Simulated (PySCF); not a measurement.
Mapped SMILES: `[CH3:1][C:2]([CH3:3])([CH3:4])[CH2:5][SiH2:6][PH2:7]`. Each H is labelled by its parent atom.

Non-relativistic, isolated molecule, fast rotation and ring inversion assumed for equivalent nuclei, one computed conformer. NMR shieldings at PBE0/pcSseg-1/GIAO; structure optimised with GFN2-xTB; PySCF 2.14.

Problem. List the cross peaks expected in HSQC, COSY and HMBC spectra.

Solution. 

HSQC (one-bond C–H):
```tsv
δH	δC
1.07 (H(C1)/H(C3)/H(C4))	34.3 (C1/C3/C4)
0.96 (H(C5))	33.4 (C5)
```

COSY cross peaks (H two or three bonds apart, from the bond graph; peaks can be absent where the dihedral angle is near 90°):
```tsv
δH	δH
4.51 (H(Si6))	0.96 (H(C5))
4.51 (H(Si6))	0.92 (H(P7))
```

HMBC (two and three bonds, from the bond graph):
```tsv
δH	δC
4.51 (H(Si6))	33.4 (C5), 31.8 (C2)
1.07 (H(C1)/H(C3)/H(C4))	34.3 (C1/C3/C4), 33.4 (C5), 31.8 (C2)
0.96 (H(C5))	34.3 (C1/C3/C4), 31.8 (C2)
0.92 (H(P7))	33.4 (C5)
```

References, each an isolated molecule treated in the same way: ¹H, ¹³C vs TMS.

Short H···H contacts in this conformer between protons four or more bonds apart (candidates for NOE cross peaks, intensity ∝ r⁻⁶): H(C3)···H(C5) 2.44 Å, H(C4)···H(Si6) 2.50 Å.

Shifts are as computed. Against solution values, carbons near 30 ppm lie about +3 ppm off and those near 130 ppm about +5 ppm. Of 1211 compounds with measured shifts, 218 miss one by over three times the rms of a fit or turn the order of signals round; such compounds aren't used in these exercises.

Timing: the PBE0/pcSseg-1 NMR shielding run behind this (22 atoms in its input) took 43 s of wall time on one thread of Arm Neoverse V1, with a peak memory of 0.95 GiB. The host was shared with other jobs, which can slow a run.
